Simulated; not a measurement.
Reactions of `OB[Si](F)([SiH3])Cl`.

Gas-phase electronic energies from the program, PBE0-D4/def2-TZVP geometries. CCSD(T)/CBS is the MP2 limit (def2-TZVPP, def2-QZVPP) plus CCSD(T) − MP2 in def2-TZVPP, frozen cores. This one scheme is used for every species. def2 core potentials past Kr. For Te outer-core shells are correlated without core-valence functions, which leaves a few kJ/mol of doubt a bond. Scalar relativity is left out up to krypton. One conformer a species, not always the lowest.

| reaction | CCSD/CBS(def2) (eV) | CCSD(T)/CBS(def2) (eV) |
| --- | --- | --- |
| `OB[Si](F)([SiH3])Cl` + `BCCl` → `F[Si]([SiH3])(Cl)Cl` + `BCBO` | -2.24 | -2.24 |
| `OB[Si](F)([SiH3])Cl` + `OB[SiH3]` → `OBB[SiH3]` + `O[Si](F)([SiH3])Cl` | 0.09 | 0.13 |
| `OB[Si](F)([SiH3])Cl` + H₂Te → `OB[TeH]` + `F[SiH]([SiH3])Cl` | -0.74 | -0.75 |
| `OB[Si](F)([SiH3])Cl` + `O[SiH](F)[SiH3]` → `OB[SiH](O)F` + `F[Si]([SiH3])([SiH3])Cl` | 0.01 | 0.00 |
| `OB[Si](F)([SiH3])Cl` + `F[SiH](F)[AlH2]` → `OB[SiH](F)[AlH2]` + `F[Si](F)([SiH3])Cl` | -0.06 | -0.07 |
| `OB[Si](F)([SiH3])Cl` + `[BH2][Zn][F]` → `[BH2][Zn][SiH3]` + `OB[Si](F)(F)Cl` | -0.81 | -0.79 |
| `OB[Si](F)([SiH3])Cl` + `N=C(N)F` → `F[Si](F)([SiH3])Cl` + `N=C(N)BO` | -2.26 | -2.26 |
| `OB[Si](F)([SiH3])Cl` + `C=C(N)S` → `C=C(N)SBO` + `F[SiH]([SiH3])Cl` | -1.16 | -1.20 |
| `OB[Si](F)([SiH3])Cl` + `CO[SiH3]` → `CO[SiH2]BO` + `F[SiH]([SiH3])Cl` | -0.03 | -0.04 |
| `OB[Si](F)([SiH3])Cl` + `CCBO` → `CCBBO` + `O[Si](F)([SiH3])Cl` | 0.30 | 0.33 |

Largest T1 diagnostic: 0.016, for `[BH2][Zn][F]`.

Wall-clock times of runs on species here (3 to 13 atoms): PBE0-D4/def2-TZVPP single point (27 runs), 0.25 to 7.5 s each; PBE0-D4/def2-TZVP vibrational analysis (22 runs), 1.5 s to 5 min each. They ran on 2 to 4 threads of various AMD EPYC, Arm Neoverse and Intel Xeon processors (where recorded). Some hosts were shared, and the program was a development build.
